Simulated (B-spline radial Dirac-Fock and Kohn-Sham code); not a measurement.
## 3d3/2 emission of At⁺

System: the At⁺ ion in the configuration [Xe] 4f14 5d10 6s2 6p4.

Input file task.json (cfg lists n, l and occupation; rrms is the nuclear radius in fm):

```json
{"items": [{
  "Z": 85,
  "q": 1,
  "cfg": [[1, 0, 2], [2, 0, 2], [2, 1, 6], [3, 0, 2], [3, 1, 6], [3, 2, 10], [4, 0, 2], [4, 1, 6], [4, 2, 10], [4, 3, 14], [5, 0, 2], [5, 1, 6], [5, 2, 10], [6, 0, 2], [6, 1, 4]],
  "A": 210,
  "rrms": 5.5391,
  "do": ["binding", "quiet", "decay"],
  "holes": ["K", "L1", "L2", "L3", "M1", "M2", "M3", "M4", "M5", "N1", "N2", "N3", "N4", "N5", "N6", "N7"]
}]}
```

Run with: `python xray_run.py task.json out`

Level of theory: independent-particle radiative and Coulomb Auger rates from relativistic LDA hole-state orbitals, with Dirac-Fock energies; a radial atomic solver.

| line | multipole | energy (eV) | width (meV) | share (%) |
| --- | --- | --- | --- | --- |
| Mζ2 (M4-N2) | E1 | 1997.8 | 4.15 | 3.96 |
| M4-N3 | E1 | 2145.0 | 0.413 | 0.394 |
| Mβ (M4-N6) | E1 | 2697.6 | 99.3 | 94.6 |
| M4-O2 | E1 | 2756.4 | 0.852 | 0.813 |
| M4-O3 | E1 | – | 0.0840 | 0.0801 |
| M4-P2 | E1 | 2900.1 | 0.0782 | 0.0745 |

The listed lines hold 100.0 % of the radiative rate. A dash stands for an energy that rests on an unreliable hole state. The radiative width is 0.105 eV in the length form and 0.106 eV in the velocity form; the two differ because the transition energies are not eigenvalue differences of the potential that gave the orbitals.

Values without a named source are computed, but for edge energies of neutral atoms, which are taken from tables.
